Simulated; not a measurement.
Results of a calculation; reference values are marked as such.
Q: The mean radii <r> (bohr) of the occupied orbitals of an atom or ion are listed with their occupations. Code: a radial shooting solver on a logarithmic mesh with Libxc functionals. Model: Dirac Kohn-Sham, PBEsol, spin-unpolarised, spherical densities, finite nucleus; Fermi nuclear charge, rms radius of each element as measured or else 0.836 A^(1/3) + 0.57 fm.

| orbital | occ. | <r> |
|---|---|---|
| 1s1/2 | 2 | 0.01281 |
| 2s1/2 | 2 | 0.05292 |
| 2p1/2 | 2 | 0.04255 |
| 2p3/2 | 4 | 0.05334 |
| 3s1/2 | 2 | 0.1380 |
| 3p1/2 | 2 | 0.1292 |
| 3p3/2 | 4 | 0.1486 |
| 3d3/2 | 4 | 0.1278 |
| 3d5/2 | 6 | 0.1334 |
| 4s1/2 | 2 | 0.2988 |
| 4p1/2 | 2 | 0.2962 |
| 4p3/2 | 4 | 0.3338 |
| 4d3/2 | 4 | 0.3287 |
| 4d5/2 | 6 | 0.3397 |
| 4f5/2 | 6 | 0.3250 |
| 4f7/2 | 8 | 0.3303 |
| 5s1/2 | 2 | 0.6138 |
| 5p1/2 | 2 | 0.6346 |
| 5p3/2 | 4 | 0.7139 |
| 5d3/2 | 4 | 0.7872 |
| 5d5/2 | 6 | 0.8145 |
| 6s1/2 | 2 | 1.334 |
| 6p1/2 | 2 | 1.476 |
| 6p3/2 | 4 | 1.709 |
| 5f5/2 | 2.57143 | 1.160 |
| 5f7/2 | 3.42857 | 1.191 |
| 6d3/2 | 0.8 | 2.421 |
| 6d5/2 | 1.2 | 2.533 |

Name the element and its charge. Open shells, if any, are shared by 2j + 1.

A: Z = 96, curium, charge +2: Cm2+ in [Rn] 5f6 6d2. The 1s radius gives Z: for a bare nucleus <r> = (2 gamma + 1)/(2Z) with gamma = sqrt(1 - (Z/c)^2), 0.01264 bohr for Z = 96, and screening makes it slightly larger (0.01281 here). The occupations add up to 94, and the charge is Z minus that.

Run time: the calculation behind this needed 0.22 s of wall time on one thread (processor not recorded).
